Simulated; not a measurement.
`OC1=NB1` + CH₄ → `CC1=NB1` + H₂O  (formal exchange of groups at a C–O bond)

Computed with an electronic-structure code on PBE0-D4/def2-TZVP structures; ΔE is electronic, products minus reactants. CBS: MP2 limit from def2 TZ/QZ plus the TZ coupled-cluster correction, frozen cores. This one scheme is used for every species. Functionals use def2-TZVPP. B3LYP here is the variant with VWN-RPA as its local correlation; programs differ in this. HSE06 is defined as in plane-wave codes. Each species was taken in one conformer, which may not be the lowest.

`OC1=NB1`:

```xyz
6

O    -0.958   -1.238   -0.320
C    -0.226   -0.185   -0.069
N     1.026   -0.041    0.255
B     0.262    1.158    0.141
H    -0.400   -2.028   -0.231
H     0.295    2.335    0.225
```

CH₄:

Cartesian coordinates in Å:
```
C 0.000 0.000 0.000
H 0.554 -0.426 -0.836
H 0.565 -0.143 0.921
H -0.966 -0.496 0.086
H -0.152 1.065 -0.171
```

`CC1=NB1`:

Cartesian coordinates in Å:
```
C -0.536 0.364 0.984
C 0.186 -0.043 -0.229
N 1.333 0.324 -0.734
B 0.607 -0.661 -1.465
H -0.694 -0.508 1.624
H 0.010 1.132 1.535
H -1.528 0.734 0.714
H 0.622 -1.342 -2.430
```

H₂O:

Z-matrix (Å, degrees):
```
O
H 1 0.960
H 1 0.960 2 105.1
```

| level | ΔE (kJ/mol) | difference from CCSD(T)/CBS |
| --- | --- | --- |
| revPBE-D4 | 13.6 | 15.8 |
| BLYP-D4 | 14.8 | 17.0 |
| r2SCAN-D4 | 14.6 | 16.8 |
| B97M-V | 14.1 | 16.3 |
| PBE0-D4 | 9.5 | 11.7 |
| B3LYP-D4 | 10.6 | 12.8 |
| HSE06-D4 | 9.7 | 11.9 |
| BHLYP-D4 | 6.4 | 8.6 |
| CAM-B3LYP-D4 | 10.9 | 13.1 |
| ωB97X-V | 9.1 | 11.3 |
| ωB97M-V | 7.9 | 10.1 |
| B2PLYP | 9.1 | 11.3 |
| PBE-QIDH | 5.5 | 7.7 |
| PBE | 16.9 | 19.1 |
| revPBE | 16.2 | 18.4 |
| BLYP | 17.8 | 20.0 |
| r2SCAN | 15.0 | 17.2 |
| PBE0 | 10.9 | 13.1 |
| B3LYP | 13.0 | 15.2 |
| r2SCANh | 13.0 | 15.2 |
| r2SCAN0 | 10.5 | 12.7 |
| HSE06 | 11.0 | 13.2 |
| BHLYP | 8.4 | 10.6 |
| CAM-B3LYP | 12.3 | 14.5 |
| LC-ωPBE | 9.1 | 11.3 |
| RPA@PBE/def2-TZVPP | 5.8 | 8.0 |
| MP2/def2-SVP | 20.2 | 22.4 |
| CCSD/def2-SVP | 19.8 | 22.0 |
| CCSD(T)/def2-SVP | 22.3 | 24.5 |
| HF/def2-TZVPP | 5.8 | 8.0 |
| MP2/def2-TZVPP | 0.8 | 3.0 |
| SCS-MP2/def2-TZVPP | 2.1 | 4.3 |
| CCSD/def2-TZVPP | 2.2 | 4.4 |
| CCSD(T)/def2-TZVPP | 3.9 | 6.1 |
| HF/def2-QZVPP | 4.6 | 6.8 |
| MP2/def2-QZVPP | -3.1 | -0.9 |
| SCS-MP2/def2-QZVPP | -1.8 | 0.4 |
| HF/CBS(def2) | 4.5 | 6.7 |
| MP2/CBS(def2) | -5.3 | -3.1 |
| CCSD/CBS(def2) | -3.9 | -1.7 |
| CCSD(T)/CBS | -2.2 | 0 |

**Question.** What do rigid-rotor, harmonic-oscillator terms from PBE0-D4/def2-TZVP frequencies (298.15 K, 1 bar) make of the CCSD(T)/CBS value? (Best estimate.)

**Answer.** Computed: ΔZPE = -2.9 kJ/mol, ΔH = -2.9 kJ/mol, ΔS = 21 J/(mol·K), ΔG = -9.1 kJ/mol.

Largest T1 diagnostic among the species: 0.014.

From BLYP to BHLYP (50 % exact exchange), in def2-TZVPP and without D4, ΔE moves by −9.4 kJ/mol. Leaving LDA and LC-ωPBE aside and taking each functional with its dispersion term where it has one, the values, not all of them listed here, spread over 9.8 kJ/mol, from PBE-QIDH to PBE-D4. LDA lies +3.9 kJ/mol from PBE without D4.

CCSD(T)/CBS has its own doubt, a few kJ/mol and more with outer-core shells, so smaller differences from it don't rank the levels.

Wall-clock times of runs on species here (3 to 8 atoms): CCSD(T)/def2-SVP single point (4 runs), 0.15 to 1.7 s each; PBE0-D4/def2-TZVPP single point (4 runs), 0.2 to 1.7 s each; B3LYP-D4/def2-TZVPP single point (4 runs), 0.25 to 2.4 s each; wB97X-V/def2-TZVPP single point (4 runs), 0.5 to 4.4 s each; PBE0-D4/def2-TZVP relaxation (4 runs), 0.8 to 13 s each; PBE0-D4/def2-TZVP vibrational analysis (4 runs), 0.8 to 57 s each. They ran on 2 threads of AMD EPYC 7B13 or Arm Neoverse V2 (where recorded). Some hosts were shared, so the times are rough. The program was a development build.
